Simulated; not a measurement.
Th9+, 81 electrons, occupied as [Hg] 6p1.

Method: scalar-relativistic Kohn-Sham, r2SCAN, spin-polarised, spherical densities, finite nucleus; open shells are filled with parallel spins first (spin-orbit coupling, left out, can overturn this in heavy ions); meta-GGA in the generalised Kohn-Sham scheme; Fermi nuclear charge, rms radius 5.7848 fm; computed with a radial shooting solver on a logarithmic mesh with Libxc functionals.

Energy parts (Ry):
| part | energy |
|---|---|
| total | -52836.8261 |
| kinetic | 61530.3753 |
| electron-nucleus | -132520.7680 |
| Hartree | 19053.7530 |
| exchange-correlation | -900.1863 |

Orbitals (lengths in bohr, moments of r in powers of bohr; r(max) is where P^2 peaks):
orbital  occ.  eigenvalue (Ry)    r(max)   <1/r>      <r^2>      <r>
1s up       1        -8095.947  0.008451   117.9  0.0002786  0.01410
1s down     1        -8095.940  0.008451   117.9  0.0002786  0.01410
2s up       1        -1510.729   0.04994   27.80   0.004173  0.05922
2s down     1        -1510.728   0.04994   27.80   0.004173  0.05922
2p up       3        -1266.198   0.04242   23.49   0.003690  0.05487
2p down     3        -1266.194   0.04242   23.49   0.003690  0.05487
3s up       1        -385.9055    0.1411   10.28    0.02669   0.1526
3s down     1        -385.9033    0.1411   10.28    0.02669   0.1526
3p up       3        -317.3644    0.1433   9.054    0.02840   0.1564
3p down     3        -317.3616    0.1433   9.054    0.02840   0.1564
3d up       5        -255.5676    0.1172   8.412    0.02365   0.1422
3d down     5        -255.5645    0.1172   8.412    0.02365   0.1422
4s up       1        -103.8075    0.3149   4.469     0.1240   0.3316
4s down     1        -103.8018    0.3149   4.469     0.1240   0.3316
4p up       3        -81.30434    0.3352   3.959     0.1438   0.3560
4p down     3        -81.29871    0.3352   3.959     0.1438   0.3559
4d up       5        -57.79314    0.3388   3.573     0.1578   0.3703
4d down     5        -57.78671    0.3388   3.573     0.1578   0.3702
4f up       7        -32.66652    0.2968   3.222     0.1606   0.3699
4f down     7        -32.65957    0.2968   3.222     0.1606   0.3698
5s up       1        -29.22359    0.6600   1.991     0.5432   0.6975
5s down     1        -29.20769    0.6602   1.990     0.5436   0.6977
5p up       3        -22.34145    0.7310   1.730     0.6845   0.7815
5p down     3        -22.32974    0.7313   1.729     0.6842   0.7815
5d up       5        -14.78244    0.8286   1.443     0.9431   0.9131
5d down     5        -14.76305    0.8285   1.446     0.9373   0.9107
5f up       0         -7.75920     1.064   1.028      1.773    1.242
5f down     0         -7.68635     1.054   1.041      1.729    1.227
6s up       1        -10.84848     1.367  0.9278      2.265    1.430
6s down     1        -10.70812     1.358  0.9391      2.231    1.418
6p up       1         -8.78389     1.558  0.8060      2.925    1.625
6p down     0         -8.60731     1.552  0.8123      2.899    1.617
7s up       0         -5.43402     2.550  0.5297      7.170    2.539
7s down     0         -5.26580     2.498  0.5421      6.870    2.485

The highest occupied level is 6p up at -119.51 eV. The density falls to 0.001 e/bohr^3 at r = 2.79 bohr. Summed over all electrons, <r^2> = 27.44 bohr^2, which gives a Langevin (diamagnetic) susceptibility term of -21.7 x 10^-6 cm^3/mol. The electron density at the nucleus is 5.726e+06 e/bohr^3 (large components only). For comparison, the ionisation energy in NIST's Atomic Spectra Database is 133 eV (theoretical). In exact Kohn-Sham theory the highest level is minus the ionisation energy, but local and semilocal functionals leave it too shallow, through self-interaction and a potential that decays too fast; potentials with the right tail come closer. The spin density at the nucleus is -38.19 e/bohr^3 (1s -2.70, 2s 1.21, 3s 1.74, 4s 1.60, 5s 5.59, 6s -45.63). Spin moment in Bohr magnetons: 1.

Cost: the run behind this needed 0.21 s of wall time on one thread (processor not recorded).
